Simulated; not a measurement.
Values are calculated unless marked as measured or tabulated.
At IV, 82 electrons, occupied as [Hg] 6p2 (the NIST ground configuration).

Level of theory: Dirac Kohn-Sham, PBE, spin-unpolarised, spherical densities, finite nucleus; open shells fill j = l - 1/2 first; Fermi nuclear charge, rms radius 5.5391 fm (a radial shooting solver on a logarithmic mesh with Libxc functionals).

Energy parts (eV):
| part | energy |
|---|---|
| total | -623620.26 |
| kinetic | 735229.86 |
| electron-nucleus | -1583466.10 |
| Hartree | 235900.42 |
| exchange-correlation | -11284.44 |

Orbitals (lengths in bohr, moments of r in powers of bohr; <r^-3> diverges for s and p1/2):
orbital,occ.,eigenvalue (eV),<r^-3>,small-component weight
1s1/2,2,-95700.69,-,1.06e-01
2s1/2,2,-17358.50,-,2.46e-02
2p1/2,2,-16703.20,-,2.48e-02
2p3/2,4,-14103.49,26570,2.15e-02
3s1/2,2,-4256.779,-,8.34e-03
3p1/2,2,-3957.875,-,8.30e-03
3p3/2,4,-3371.836,6370,7.36e-03
3d3/2,4,-2881.944,1123,7.25e-03
3d5/2,6,-2758.692,901.5,7.00e-03
4s1/2,2,-1024.744,-,2.92e-03
4p1/2,2,-893.1897,-,2.82e-03
4p3/2,4,-746.8390,1601,2.46e-03
4d3/2,4,-532.8062,259.0,2.26e-03
4d5/2,6,-505.5091,202.8,2.17e-03
4f5/2,6,-226.6298,46.54,1.81e-03
4f7/2,8,-220.1342,43.94,1.78e-03
5s1/2,2,-214.7642,-,8.35e-04
5p1/2,2,-167.7079,-,7.47e-04
5p3/2,4,-137.8810,322.8,6.30e-04
5d3/2,4,-70.7487,38.31,4.45e-04
5d5/2,6,-66.7983,29.42,4.19e-04
6s1/2,2,-46.4128,-,1.70e-04
6p1/2,2,-34.7405,-,1.30e-04
6p3/2,0,-30.5968,44.68,1.08e-04

The highest occupied level is 6p1/2 at -34.741 eV. For comparison, the ionisation energy in NIST's Atomic Spectra Database is 39.650 eV (semi-empirical). In exact Kohn-Sham theory the highest level is minus the ionisation energy, but local and semilocal functionals leave it too shallow, through self-interaction and a potential that decays too fast; potentials with the right tail come closer. Summed over all electrons, <r^2> = 45.49 bohr^2, which gives a Langevin (diamagnetic) susceptibility term of -36 x 10^-6 cm^3/mol.

Beside tabulated values, note that spin-unpolarised runs miss the spin-polarisation part of the exchange energy of open shells.

Time and hardware: the run behind this took 0.18 s on one thread (processor not recorded).
